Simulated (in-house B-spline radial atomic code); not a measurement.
The outermost shell (largest non-relativistic mean radius) with and without relativity; Dirac values are averaged over j. Computed with an all-electron radial atomic-structure program (B-spline basis): non-relativistic Hartree-Fock and Dirac-Hartree-Fock, averages of the configuration (point nuclei without relativity, finite nuclei with it).

For ions that NIST doesn't list, the configuration is carried over from the isoelectronic series.

```csv
ion,configuration,outermost shell,radius non-relativistic (bohr),radius Dirac (bohr),radius change (%),level non-relativistic (eV),level Dirac (eV)
Bk+,[Rn] 5f9 7s1,7s,4.5041,3.847,-14.591,-9.477,-11.175
Cf+,[Rn] 5f10 7s1,7s,4.4677,3.7971,-15.01,-9.553,-11.321
Es+,[Rn] 5f11 7s1,7s,4.4328,3.7483,-15.441,-9.627,-11.468
Fm+,[Rn] 5f12 7s1,7s,4.3993,3.7005,-15.883,-9.698,-11.617
Md+,[Rn] 5f13 7s1,?,?,?,?,?,?
No+,[Rn] 5f14 7s1,?,?,?,?,?,?
Lr+,[Rn] 5f14 7s2,7s,3.9452,3.3248,-15.726,-11.091,-13.297
Rf+,[Rn] 5f14 6d1 7s2,7s,3.8024,3.1536,-17.063,-11.582,-14.349
Db+,[Rn] 5f14 6d2 7s2,?,?,?,?,?,?
Sg+,[Rn] 5f14 6d3 7s2,7s,3.5783,2.8863,-19.339,-12.412,-16.24
Bh+,[Rn] 5f14 6d4 7s2,7s,3.4868,2.7757,-20.394,-12.774,-17.138
Hs+,[Rn] 5f14 6d5 7s2,7s,3.4051,2.6756,-21.424,-13.110,-18.025
Mt+,[Rn] 5f14 6d6 7s2,7s,3.3312,2.5839,-22.435,-13.424,-18.909
Ds+,[Rn] 5f14 6d7 7s2,7s,3.264,2.499,-23.438,-13.720,-19.799
```

(1) Fill in the row of Md+.

(2) Fill in the row of No+.

(3) Fill in the row of Db+.

Answers

(1) outermost shell: 7s; radius non-relativistic (bohr): 4.3671; radius Dirac (bohr): 3.6536; radius change (%): -16.339; level non-relativistic (eV): -9.768; level Dirac (eV): -11.767.

(2) outermost shell: 7s; radius non-relativistic (bohr): 4.3361; radius Dirac (bohr): 3.6073; radius change (%): -16.807; level non-relativistic (eV): -9.836; level Dirac (eV): -11.919.

(3) outermost shell: 7s; radius non-relativistic (bohr): 3.6822; radius Dirac (bohr): 3.0106; radius change (%): -18.24; level non-relativistic (eV): -12.017; level Dirac (eV): -15.317.

Timing: 28 timed runs behind this needed 0.12 to 3.6 s of wall time each (median 1.1 s), on one thread (processor not recorded).
